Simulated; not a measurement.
Values are calculated unless marked as measured or tabulated.
Species: a nucleus of charge 86.9 with 87 electrons. Configuration: [Rn] 7s1. Code: a radial shooting solver on a logarithmic mesh with Libxc functionals. Model: scalar-relativistic Kohn-Sham, PBE, spin-polarised, spherical densities, finite nucleus; open shells are filled with parallel spins first (spin-orbit coupling, left out, can overturn this in heavy ions); Fermi nuclear charge, rms radius 5.6951 fm.

Normalised radial functions P(r) = r R(r), r in bohr:

r,5d down,6p down,7s up
0.002163,0.0001,0.0048,0.0210
0.003552,0.0005,0.0107,0.0263
0.005787,0.0018,0.0225,0.0289
0.009502,0.0067,0.0457,0.0238
0.0156,0.0229,0.0831,0.0049
0.02562,0.0718,0.1221,-0.0266
0.04208,0.1890,0.1087,-0.0434
0.06855,0.3635,-0.0248,-0.0012
0.1126,0.3772,-0.1757,0.0612
0.1848,-0.1277,0.0067,-0.0113
0.3035,-0.6051,0.2496,-0.0793
0.4985,0.1392,-0.1796,0.0957
0.8186,1.0970,-0.2932,0.0314
1.333,0.7884,0.4712,-0.2055
2.19,0.1830,0.7447,0.0196
3.596,0.0114,0.3256,0.4035
5.905,0.0001,0.0486,0.4277
9.697,0.0000,0.0015,0.1715
15.8,0.0000,0.0000,0.0222

5d down: eigenvalue -55.994 eV, 2 radial nodes at r = 0.169, 0.471 bohr, <r> = 1.04 bohr, 90 % of the charge inside 1.53 bohr. 6p down: eigenvalue -11.235 eV, 4 radial nodes at r = 0.0642, 0.183, 0.428, 1.01 bohr, <r> = 2.27 bohr, 90 % of the charge inside 3.34 bohr. 7s up: eigenvalue -1.891 eV, 6 radial nodes at r = 0.0170, 0.0691, 0.177, 0.393, 0.863, 2.14 bohr, <r> = 5.66 bohr, 90 % of the charge inside 8.45 bohr.

Time and hardware: the run behind this needed 0.42 s of wall time on one thread (processor not recorded).
